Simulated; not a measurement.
Reaction (hydrogenolysis of the Se–C bond): `C[Se][SnH2][Cl]` + H₂ → `[Cl][SnH2][SeH]` + CH₄

Program: an electronic-structure code. Geometries: PBE0-D4/def2-TZVP. ΔE: electronic, gas phase. CBS: MP2 limit from def2 TZ/QZ plus the TZ coupled-cluster correction, frozen cores. This one scheme is used for every species. Elements past krypton have def2 core potentials. For Se, Sn outer-core shells are correlated without core-valence functions, which leaves a few kJ/mol of doubt a bond. Scalar relativity is left out up to krypton. Each species was taken in one conformer, which may not be the lowest.

```tsv
species	CCSD(T)/CBS(def2) energy (Eh)
`C[Se][SnH2][Cl]`	-3115.63330
H₂	-1.17544
`[Cl][SnH2][SeH]`	-3076.37402
CH₄	-40.46206
```

Question: Work out ΔE.

Answer: ΔE = (-3076.37402) + (-40.46206) − (-3115.63330) − (-1.17544) = -0.02734 Eh = -71.8 kJ/mol.

Largest T1 diagnostic among the species: 0.011.

In def2-TZVPP, CCSD(T) changes the Hartree–Fock value by +23.3 kJ/mol (the triples alone add +5.1 kJ/mol) and MP2 changes it by +29.7 kJ/mol. From PBE to PBE0 (25 % exact exchange), in def2-TZVPP and without D4, ΔE moves by −4.3 kJ/mol.

Wall times of runs on species here (2 to 9 atoms): PBE0-D4/def2-TZVPP single point (4 runs), 0.05 to 4.2 s each; PBE0-D4/def2-TZVP vibrational analysis (4 runs), 0.15 s to 2.9 min each. They ran on 2 to 4 threads of Arm Neoverse V2 (where recorded). Some hosts were shared, and the program was a development build.
